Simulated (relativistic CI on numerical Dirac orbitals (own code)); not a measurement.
# Energy levels of Es XXXI

Computed by Dirac-Coulomb-Breit CI, separate exchange-only KLI orbitals for each configuration, model QED, unscaled Slater integrals (own radial code, finite nucleus).

CI space (outside the closed core [Kr] 4d10 4f14): 5s2 5p6 5d, 5s2 5p6 5f, 5s2 5p5 5d2, 5s2 5p6 5g, 5s2 5p6 6s, 5s 5p6 5d2, 5s2 5p5 5d 5f, 5s2 5p6 6p, 5s2 5p5 5d 5g, 5s 5p6 5d 5f, 5s2 5p6 6d, 5s2 5p5 5d 6s, 5p6 5d3, 5p5 5d4, 5p5 5d3 5f. Double excitations out of closed p, d and f shells are left out; levels of such configurations are missing from the list, as are those of other unlisted configurations, and high levels can miss mixing partners. These lack a partner that the ground configuration has and come out too high: 5s2 5p5 5d 5g, 5s2 5p5 5d 6s.

The lowest level is 5s2 5p6 5d 2D_3/2, with 100 % of that term; Hund's rules for 5s2 5p6 5d give 2D with J = 3/2, in agreement.

```
No.  Configuration  Term     J   E (eV)    %  Landé g             jj configuration (%)
  1     5s2 5p6 5d    2D   3/2    0.000  100    0.797                      5d3/2 (100)
  2     5s2 5p6 5d    2D   5/2   18.706  100    1.198                      5d5/2 (100)
  3    5p5 5d2(3F)   4D°   3/2  120.273   41    0.981             5p3/2^3 5d3/2^2 (98)
  4    5p5 5d2(3F)   4D°   1/2  120.830   84    0.131             5p3/2^3 5d3/2^2 (91)
  5    5p5 5d2(3F)   4F°   5/2  122.797   35    1.020             5p3/2^3 5d3/2^2 (96)
  6    5p5 5d2(3F)   2G°   7/2  123.982   33    1.025             5p3/2^3 5d3/2^2 (99)
  7    5p5 5d2(1S)   2P°   3/2  129.264   29    1.345             5p3/2^3 5d3/2^2 (95)
  8    5p5 5d2(3F)   4D°   5/2  136.990   47    1.304         5p3/2^3 5d3/2 5d5/2 (99)
  9    5p5 5d2(3F)   4G°   9/2  139.230   70    1.177         5p3/2^3 5d3/2 5d5/2 (99)
 10    5p5 5d2(3P)   4D°   7/2  139.596   39    1.271         5p3/2^3 5d3/2 5d5/2 (95)
 11    5p5 5d2(3F)   4D°   3/2  141.108   43    1.091         5p3/2^3 5d3/2 5d5/2 (95)
 12    5p5 5d2(3P)   4P°   5/2  141.356   37    1.202         5p3/2^3 5d3/2 5d5/2 (98)
 13    5p5 5d2(1G)   2H°  11/2  142.190   65    1.151         5p3/2^3 5d3/2 5d5/2 (97)
 14    5p5 5d2(3F)   2G°   7/2  142.919   45    1.066         5p3/2^3 5d3/2 5d5/2 (99)
 15    5p5 5d2(3P)   2S°   1/2  144.288   32    1.636         5p3/2^3 5d3/2 5d5/2 (99)
 16    5p5 5d2(1G)   2F°   7/2  145.980   34    1.156         5p3/2^3 5d3/2 5d5/2 (97)
 17    5p5 5d2(3P)   4D°   5/2  146.421   43    1.233         5p3/2^3 5d3/2 5d5/2 (98)
 18    5p5 5d2(3P)   4S°   3/2  147.248   33    1.422         5p3/2^3 5d3/2 5d5/2 (97)
 19    5p5 5d2(1G)   2G°   9/2  147.932   61    1.113         5p3/2^3 5d3/2 5d5/2 (98)
 20    5p5 5d2(1G)   2F°   5/2  153.277   65    0.869         5p3/2^3 5d3/2 5d5/2 (72)
 21    5p5 5d2(3P)   2D°   3/2  157.065   41    0.861         5p3/2^3 5d3/2 5d5/2 (93)
 22    5p5 5d2(3F)   4G°  11/2  157.982   65    1.207             5p3/2^3 5d5/2^2 (97)
 23    5p5 5d2(1D)   2D°   5/2  159.789   53    1.212             5p3/2^3 5d5/2^2 (99)
 24    5p5 5d2(1D)   2F°   7/2  160.453   46    1.225             5p3/2^3 5d5/2^2 (90)
 25    5p5 5d2(1G)   2G°   9/2  161.459   45    1.189             5p3/2^3 5d5/2^2 (97)
 26    5p5 5d2(1D)   2P°   1/2  161.546   74    0.775         5p3/2^3 5d3/2 5d5/2 (67)
 27    5p5 5d2(3P)   2P°   1/2  164.747   56    1.034             5p3/2^3 5d5/2^2 (75)
 28    5p5 5d2(3F)   2F°   7/2  168.579   41    1.173             5p3/2^3 5d5/2^2 (84)
 29    5p5 5d2(1S)   2P°   3/2  170.914   60    1.276             5p3/2^3 5d5/2^2 (99)
 30    5p5 5d2(3P)   2P°   3/2  178.650   50    1.319             5p3/2^3 5d5/2^2 (92)
 31    5p5 5d2(3F)   2D°   5/2  179.364   51    1.142             5p3/2^3 5d5/2^2 (71)
 32     5s2 5p6 5f   2F°   5/2  184.195   68    0.887                       5f5/2 (68)
 33     5s2 5p6 5f   2F°   7/2  186.011   75    1.125                       5f7/2 (75)
 34     5s2 5p6 6s    2S   1/2  205.336  100    2.000                         6s (100)
 35    5p5 5d2(3F)   4G°   5/2  232.775   47    0.755       5p1/2 5p3/2^4 5d3/2^2 (96)
 36     5s2 5p6 6p   2P°   1/2  242.610   67    0.656                       6p1/2 (67)
 37    5p5 5d2(3P)   2P°   1/2  245.778   36    0.639       5p1/2 5p3/2^4 5d3/2^2 (64)
 38    5p5 5d2(3F)   4G°   7/2  248.280   48    1.018   5p1/2 5p3/2^4 5d3/2 5d5/2 (99)
 39    5p5 5d2(3F)   2D°   3/2  248.341   57    0.749       5p1/2 5p3/2^4 5d3/2^2 (77)
 40    5s2 5p5 5d2   2D°   5/2  249.007   27    1.064   5p1/2 5p3/2^4 5d3/2 5d5/2 (99)
 41    5p5 5d2(3P)   4D°   3/2  250.586   37    1.197   5p1/2 5p3/2^4 5d3/2 5d5/2 (80)
 42    5p5 5d2(3P)   4P°   1/2  250.696   46    1.772  5p1/2 5p3/2^4 5d3/2 5d5/2 (100)
 43    5p5 5d2(1G)   2H°   9/2  252.127   50    1.028   5p1/2 5p3/2^4 5d3/2 5d5/2 (98)
 44    5p5 5d2(3F)   2D°   5/2  263.175   44    1.148   5p1/2 5p3/2^4 5d3/2 5d5/2 (97)
 45    5p5 5d2(3F)   2F°   7/2  263.936   51    1.197   5p1/2 5p3/2^4 5d3/2 5d5/2 (81)
 46    5p5 5d2(3P)   2P°   3/2  265.084   49    1.304   5p1/2 5p3/2^4 5d3/2 5d5/2 (97)
 47    5p5 5d2(1G)   2F°   7/2  268.395   38    1.148       5p1/2 5p3/2^4 5d5/2^2 (84)
 48    5p5 5d2(3F)   2G°   9/2  270.236   42    1.116       5p1/2 5p3/2^4 5d5/2^2 (98)
 49    5p5 5d2(1D)   2P°   3/2  270.459   31    1.362       5p1/2 5p3/2^4 5d5/2^2 (99)
 50    5p5 5d2(1D)   2F°   5/2  271.865   38    1.102       5p1/2 5p3/2^4 5d5/2^2 (99)
 51    5p5 5d2(1S)   2P°   1/2  277.841   78    0.664       5p1/2 5p3/2^4 5d5/2^2 (98)
 52  5s2 5p5 5d 5f    4G   5/2  288.482   89    0.607         5p3/2^3 5d3/2 5f5/2 (97)
 53     5s2 5p6 6p   2P°   3/2  289.174   99    1.332                       6p3/2 (99)
 54  5s2 5p5 5d 5f    4F   3/2  292.538   50    0.597         5p3/2^3 5d3/2 5f5/2 (78)
 55  5s2 5p5 5d 5f    4G   7/2  293.031   55    0.911         5p3/2^3 5d3/2 5f5/2 (83)
 56  5s2 5p5 5d 5f    2I  11/2  294.382   44    0.974         5p3/2^3 5d3/2 5f5/2 (99)
 57  5s2 5p5 5d 5f    4F   5/2  294.945   33    1.025         5p3/2^3 5d3/2 5f5/2 (71)
 58  5s2 5p5 5d 5f    4D   1/2  296.171   64    0.382         5p3/2^3 5d3/2 5f5/2 (95)
 59  5s2 5p5 5d 5f    4H   9/2  296.362   35    0.934         5p3/2^3 5d3/2 5f5/2 (97)
 60  5s2 5p5 5d 5f    4F   3/2  297.916   38    0.857         5p3/2^3 5d3/2 5f5/2 (80)
 61  5s2 5p5 5d 5f    4G   7/2  298.863   26    1.054         5p3/2^3 5d3/2 5f5/2 (87)
 62  5s2 5p5 5d 5f    4F   5/2  298.953   42    1.043         5p3/2^3 5d3/2 5f5/2 (76)
 63  5s2 5p5 5d 5f    4P   1/2  299.228   48    2.041         5p3/2^3 5d3/2 5f5/2 (62)
 64  5s2 5p5 5d 5f    2F   7/2  299.553   28    1.129         5p3/2^3 5d3/2 5f7/2 (83)
 65  5s2 5p5 5d 5f    4G   9/2  301.024   48    1.168         5p3/2^3 5d3/2 5f7/2 (82)
 66  5s2 5p5 5d 5f    4I  13/2  301.557   65    1.107         5p3/2^3 5d3/2 5f7/2 (79)
 67  5s2 5p5 5d 5f    2H  11/2  301.759   41    1.145         5p3/2^3 5d3/2 5f7/2 (91)
 68  5s2 5p5 5d 5f    4D   7/2  303.053   28    1.161         5p3/2^3 5d3/2 5f7/2 (80)
 69  5s2 5p5 5d 5f    2H   9/2  303.422   35    1.041         5p3/2^3 5d3/2 5f7/2 (80)
 70  5s2 5p5 5d 5f    2F   5/2  303.569   38    1.096         5p3/2^3 5d3/2 5f7/2 (72)
```

Energies count from the lowest computed level; ° marks odd parity. Percentages are summed over parent terms; the parents shown are those of the largest component, closed shells are left out there. Filled j subshells are mostly left out of the jj labels.

The mean weight of the leading LS term, summed over parents, in these 70 levels is 51 %, and that of the leading jj configuration (from the same eigenvectors) 89 %, so jj coupling describes them better and the LS labels are nominal.

At this charge energies of transitions that change n are usually good to better than 1 %, and those within a shell (Δn = 0) to a few per cent.

LS names give the leading component of a level, which can be under half, so a name can repeat, a term be missing and a line seem to break the LS rules.

Timing: the calculation behind this took 1.9 s on one thread of Arm Neoverse V2. The host was shared, so the time is rough.
